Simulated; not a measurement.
Reactions of `FCO[SiH2]F`.

Isolated molecules relaxed with PBE0-D4/def2-TZVP; ΔE leaves out vibrations. CBS: MP2 limit from def2 TZ/QZ plus the TZ coupled-cluster correction, frozen cores. This one scheme is used for every species. DFT in def2-TZVPP. B3LYP here is the variant with VWN-RPA as its local correlation; programs differ in this. One conformer a species, not always the lowest. Close contacts that the SMILES don't draw, and that count in the energies: B···O 1.95 Å in `O=CB[SiH2]F`.

```json
{"reaction": "`FCO[SiH2]F` + `CCN` → `NCC[SiH2]F` + `OCF`", "B2PLYP (kJ/mol)": "109", "B3LYP-D4 (kJ/mol)": "107", "ωB97X-V (kJ/mol)": "104", "CCSD/CBS(def2) (kJ/mol)": "106", "CCSD(T)/CBS(def2) (kJ/mol)": "104"}
{"reaction": "`FCO[SiH2]F` + `NCCCF` → `N[SiH](F)OCF` + `CCCF`", "B2PLYP (kJ/mol)": "-158", "B3LYP-D4 (kJ/mol)": "-158", "ωB97X-V (kJ/mol)": "-154", "CCSD/CBS(def2) (kJ/mol)": "-158", "CCSD(T)/CBS(def2) (kJ/mol)": "-158"}
{"reaction": "`FCO[SiH2]F` + `N=CCl` → `FC/N=C/Cl` + `O[SiH2]F`", "B2PLYP (kJ/mol)": "-25", "B3LYP-D4 (kJ/mol)": "-24", "ωB97X-V (kJ/mol)": "-23", "CCSD/CBS(def2) (kJ/mol)": "-25", "CCSD(T)/CBS(def2) (kJ/mol)": "-26"}
{"reaction": "`FCO[SiH2]F` + `SBBCl` → `FCO[SiH2]BCl` + `FBS`", "B2PLYP (kJ/mol)": "34", "B3LYP-D4 (kJ/mol)": "31", "ωB97X-V (kJ/mol)": "30", "CCSD/CBS(def2) (kJ/mol)": "38", "CCSD(T)/CBS(def2) (kJ/mol)": "36"}
{"reaction": "`FCO[SiH2]F` + `CBC=O` → `O=CB[SiH2]F` + `COCF`", "B2PLYP (kJ/mol)": "214", "B3LYP-D4 (kJ/mol)": "210", "ωB97X-V (kJ/mol)": "208", "CCSD/CBS(def2) (kJ/mol)": "222", "CCSD(T)/CBS(def2) (kJ/mol)": "214"}
{"reaction": "`FCO[SiH2]F` + H₂ → `F[SiH3]` + `OCF`", "B2PLYP (kJ/mol)": "83", "B3LYP-D4 (kJ/mol)": "86", "ωB97X-V (kJ/mol)": "83", "CCSD/CBS(def2) (kJ/mol)": "84", "CCSD(T)/CBS(def2) (kJ/mol)": "86"}
{"reaction": "`FCO[SiH2]F` + `FC1=C([SiH3])N1` → `FCO[SiH2][SiH3]` + `FC1=C(F)N1`", "B2PLYP (kJ/mol)": "330", "B3LYP-D4 (kJ/mol)": "316", "ωB97X-V (kJ/mol)": "306", "CCSD/CBS(def2) (kJ/mol)": "330", "CCSD(T)/CBS(def2) (kJ/mol)": "328"}
{"reaction": "`FCO[SiH2]F` + `CO[SiH2]S` → `CO[SiH2]S[SiH2]F` + `OCF`", "B2PLYP (kJ/mol)": "38", "B3LYP-D4 (kJ/mol)": "30", "ωB97X-V (kJ/mol)": "31", "CCSD/CBS(def2) (kJ/mol)": "35", "CCSD(T)/CBS(def2) (kJ/mol)": "31"}
{"reaction": "`FCO[SiH2]F` + `O[SiH2]O` → `O[SiH2]O[SiH2]F` + `OCF`", "B2PLYP (kJ/mol)": "-24", "B3LYP-D4 (kJ/mol)": "-25", "ωB97X-V (kJ/mol)": "-23", "CCSD/CBS(def2) (kJ/mol)": "-26", "CCSD(T)/CBS(def2) (kJ/mol)": "-25"}
{"reaction": "`FCO[SiH2]F` + `C[CH2][AlH][CH3]` → `[CH3][AlH][CH2][SiH2]F` + `COCF`", "B2PLYP (kJ/mol)": "104", "B3LYP-D4 (kJ/mol)": "102", "ωB97X-V (kJ/mol)": "99", "CCSD/CBS(def2) (kJ/mol)": "106", "CCSD(T)/CBS(def2) (kJ/mol)": "104"}
```

Largest T1 diagnostic: 0.019, for `O=CB[SiH2]F`.

Wall times of runs on species here (2 to 13 atoms): PBE0-D4/def2-TZVPP single point (27 runs), 0.05 to 7 s each on 2 to 4 threads, plus one NVIDIA H100 GPU for one of the runs; wB97X-V/def2-TZVPP single point (27 runs), 0.15 to 22 s each on 2 to 4 threads, plus one NVIDIA H100 GPU for one of the runs; PBE0-D4/def2-TZVP relaxation (27 runs), 0.15 s to 4.4 min each on 2 to 4 threads, plus one NVIDIA H100 GPU for 2 of the runs; PBE0-D4/def2-TZVP vibrational analysis (22 runs), 0.15 s to 5.1 min each on 2 to 4 threads, plus one NVIDIA H100 GPU for one of the runs. They ran on various AMD EPYC, Arm Neoverse and Intel Xeon processors (where recorded). Some hosts and some GPUs were shared with other jobs. The program was a development build.
